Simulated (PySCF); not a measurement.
A side-by-side comparison of computed properties.

First species: C₆H₉N₃.
InChI=1S/C6H9N3/c1-9-7-4-6(8-9)5-2-3-5/h4-5H,2-3H2,1H3

Second species: C₆H₉N₃.
SMILES: `CC1=NNN=C1C1CC1`

Levels: PBE0/pcSseg-1 for dipole moment, HOMO energy, LUMO energy and HOMO–LUMO gap; GFN2-xTB for rotational constant A and rotational constant C. Geometries: GFN2-xTB. Each species is one conformer at its optimised geometry, gas phase, non-relativistic unless stated; the electronic structure was computed with PySCF and density fitting.

Dipoles, sizes and rotational constants follow the conformer. The torsions of the flexible species, by atom-mapped SMILES:
- `[CH3:1][n:2]1[n:3][cH:4][c:5]([CH:6]2[CH2:7][CH2:8]2)[n:9]1`: C4–C5–C6–C7 146°
- `[CH3:1][c:2]1[n:3][nH:4][n:5][c:6]1[CH:7]1[CH2:8][CH2:9]1`: N5–C6–C7–C8 -35°

Values for the first species:

| Item | Value |
| --- | --- |
| Dipole moment | 0.49 D |
| HOMO energy | -6.85 eV |
| LUMO energy | 0.04 eV |
| HOMO–LUMO gap | 6.89 eV |
| Rotational constant A | 4.169 GHz |
| Rotational constant C | 0.934 GHz |

(1) Estimate the same properties for the second species, and the change in each.

Results:

(1) 
```tsv
property	first	second	second less first
dipole moment	0.49 D	0.75 D	+0.26 D
HOMO energy	-6.85 eV	-6.88 eV	-0.03 eV
LUMO energy	0.04 eV	0.10 eV	+0.06 eV
HOMO–LUMO gap	6.89 eV	6.98 eV	+0.09 eV
rotational constant A	4.169 GHz	3.034 GHz	-1.135 GHz
rotational constant C	0.934 GHz	1.001 GHz	+0.067 GHz
```

On the first: The dipole equals about 1.6 × 10⁻³⁰ C·m (1 D = 3.33564 × 10⁻³⁰ C·m).

On the second: In atomic units the dipole is 0.30 e·bohr (1 au = 2.5417 D).

Run times: of two timed runs behind this (PBE0/pcSseg-1 NMR shielding; inputs of 18 atoms), the shorter took 67 s of wall time and the longer 87 s, on one thread of Arm Neoverse N1 (where recorded). Some hosts were shared with other jobs, which can slow a run.
